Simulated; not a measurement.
Values are calculated unless marked as measured or tabulated.
Question: Species: No. Configuration: [Rn] 5f14 7s2. Code: a radial shooting solver on a logarithmic mesh with Libxc functionals. Model: scalar-relativistic Kohn-Sham, OLYP, spin-polarised, spherical densities, finite nucleus; Fermi nuclear charge, rms radius 5.9 fm (estimated from 0.836 A^(1/3) + 0.57 fm). Some entries of the table are withheld. Estimate them.

orbital,occ.,eigenvalue (eV),<r^2> (bohr^2)
1s,2,-149920.6,0.0001928
2s,2,(1),0.002838
2p,6,-23266.70,0.002706
3s,2,-7611.790,(2)
3p,6,-5996.232,0.02051
3d,10,-4813.730,0.01726
4s,2,-2047.810,0.08238
4p,6,-1522.263,0.09934
4d,10,(3),0.1072
4f,14,-621.1987,0.1003
5s,2,-472.6027,0.3323
5p,6,-302.8356,0.4326
5d,10,-146.9451,(4)
6s,2,-63.9004,1.624
6p,6,-25.7238,2.749
5f,14,-6.0384,1.383
7s,2,-3.7544,(5)

Answer: 
(1) 2s eigenvalue (eV): -29221.19
(2) 3s <r^2> (bohr^2): 0.01824
(3) 4d eigenvalue (eV): -1071.463
(4) 5d <r^2> (bohr^2): 0.5814
(5) 7s <r^2> (bohr^2): 17.06

Time and hardware: the calculation behind this needed 0.5 s (wall time) on one thread (processor not recorded).
